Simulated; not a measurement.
Values are calculated unless marked as measured or tabulated.
Species: Kr4+. Configuration: [Ar] 3d10 4s2 4p1.75 4d0.25 (fractional occupations, a model configuration).

Level of theory: scalar-relativistic Kohn-Sham, TASK exchange with Perdew-Wang LDA correlation, spin-polarised, spherical densities, finite nucleus; open shells are filled with parallel spins first; meta-GGA in the generalised Kohn-Sham scheme; Fermi nuclear charge, rms radius 4.1884 fm (a radial shooting solver on a logarithmic mesh with Libxc functionals).

Energy parts (eV):
part                       energy
total                  -75785.932
kinetic                 77505.794
electron-nucleus      -180992.744
Hartree                 30267.013
exchange-correlation    -2565.995

Orbitals (lengths in bohr, moments of r in powers of bohr; r(max) is where P^2 peaks):
orbital	occ.	eigenvalue (eV)	r(max)	<r^4>
1s up	1	-14255.71	0.02709	0.00001396
1s down	1	-14255.43	0.02709	0.00001396
2s up	1	-1940.844	0.1543	0.002746
2s down	1	-1940.677	0.1543	0.002746
2p up	3	-1722.086	0.1234	0.001986
2p down	3	-1721.796	0.1234	0.001986
3s up	1	-329.6144	0.4672	0.1662
3s down	1	-329.4105	0.4674	0.1658
3p up	3	-259.0925	0.4632	0.1966
3p down	3	-258.8226	0.4634	0.1951
3d up	5	-141.6635	0.4114	0.2967
3d down	5	-141.1933	0.4114	0.2853
4s up	1	-76.6012	1.293	8.059
4s down	1	-72.2095	1.285	7.973
4p up	1.75	-58.9884	1.418	12.14
4d up	0.25	-32.8123	1.750	34.01

The highest occupied level is 4d up at -32.812 eV. The spin density at the nucleus is -2.960 e/bohr^3 (1s -0.971, 2s 0.128, 3s 0.456, 4s -2.573).

Empty levels of this run are not shown, since the potential may be unsettled where no density lies.

Timing: the run behind this needed 0.18 s (wall time) on one thread (processor not recorded).
